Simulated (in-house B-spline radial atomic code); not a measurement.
Ionisation energies along the 48-electron series, configuration 1s2 2s2 2p6 3s2 3p6 3d10 4s2 4p6 4d10 4f5/2(2), as differences of self-consistent energies. Dirac energy differences include first-order Breit, QED and recoil terms. NIST's values go from ground level to ground level; the uncertainty of those that are theory runs from under 0.1 % in few-electron ions to several per cent in heavy many-electron ones. Computed with an all-electron radial atomic-structure program (B-spline basis): Dirac-Hartree-Fock, jj configuration that fills j = l - 1/2 first, finite nuclei.

For ions that NIST doesn't list, the configuration is carried over from the isoelectronic series.

A number in brackets counts the electrons of a j subshell.

```
  ion  configuration after  ionisation energy (eV)  IE/(q+1)² (eV)  -ε less Coulomb ΔSCF (eV)  Breit and QED recoil part (eV)
Db57+   [Kr] 4d10 4f5/2(1)                  3434.5           1.021                     2.4772                         -1.3478
Sg58+   [Kr] 4d10 4f5/2(1)                       ?               ?                          ?                               ?
Bh59+   [Kr] 4d10 4f5/2(1)                  3659.9          1.0167                     2.4874                         -1.5146
Hs60+   [Kr] 4d10 4f5/2(1)                  3775.3          1.0146                     2.4922                         -1.6024
Mt61+   [Kr] 4d10 4f5/2(1)                       ?               ?                          ?                               ?
Ds62+   [Kr] 4d10 4f5/2(1)                       ?               ?                          ?                               ?
Rg63+   [Kr] 4d10 4f5/2(1)                  4131.8          1.0087                     2.5053                         -1.8845
Cn64+   [Kr] 4d10 4f5/2(1)                  4254.1          1.0069                     2.5093                          -1.985
Fl66+   [Kr] 4d10 4f5/2(1)                  4504.0          1.0033                     2.5166                         -2.1964
Mc67+   [Kr] 4d10 4f5/2(1)                  4631.6          1.0016                       2.52                         -2.3075
Lv68+   [Kr] 4d10 4f5/2(1)                  4760.9         0.99997                     2.5232                         -2.4223
Ts69+   [Kr] 4d10 4f5/2(1)                  4891.9         0.99835                     2.5262                          -2.541
Og70+   [Kr] 4d10 4f5/2(1)                  5024.7         0.99678                      2.529                         -2.6636
```

Problem. Fill in the row of Sg58+.

Solution. ionisation energy (eV): 3546.3; IE/(q+1)² (eV): 1.0188; -ε less Coulomb ΔSCF (eV): 2.4824; Breit and QED recoil part (eV): -1.4297.

Problem. Fill in the row of Mt61+.

Solution. ionisation energy (eV): 3892.4; IE/(q+1)² (eV): 1.0126; -ε less Coulomb ΔSCF (eV): 2.4968; Breit and QED recoil part (eV): -1.6933.

Problem. Fill in the row of Ds62+.

Solution. ionisation energy (eV): 4011.2; IE/(q+1)² (eV): 1.0106; -ε less Coulomb ΔSCF (eV): 2.5012; Breit and QED recoil part (eV): -1.7873.

Run times: 26 timed runs behind this needed 0.42 to 0.7 s of wall time each (median 0.66 s), on one thread (processor not recorded).
